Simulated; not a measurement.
Results at the PBE0-D4/def2-TZVP geometry: HOMO energy (PBE/def2-TZVPP) -5.44 eV; size of the dipole moment (B3LYP/def2-TZVPP) 1.94 D; LUMO energy (PBE/def2-TZVPP) -1.67 eV.

**Question.** Which molecule gave them?
A. `C#[C][GeH2][SiH3]`
B. `C1[SiH2][SnH2][S]1`
C. `C[N]([SiH3])[AlH][F]`
D. `S=C[SiH2][SnH3]`

**Answer.** B. The others give `S=C[SiH2][SnH3]`: -5.25, 1.60, -3.70; `C#[C][GeH2][SiH3]`: -6.68, 0.34, -0.92; `C[N]([SiH3])[AlH][F]`: -6.11, 2.06, -1.26.

B3LYP here is the variant with VWN-RPA as its local correlation; programs differ in this.

Wall-clock times of runs on species here: PBE0-D4/def2-TZVP relaxation (4 runs), 17 to 90 s each. They ran on 4 threads of Arm Neoverse V1. Shared hosts; development build.
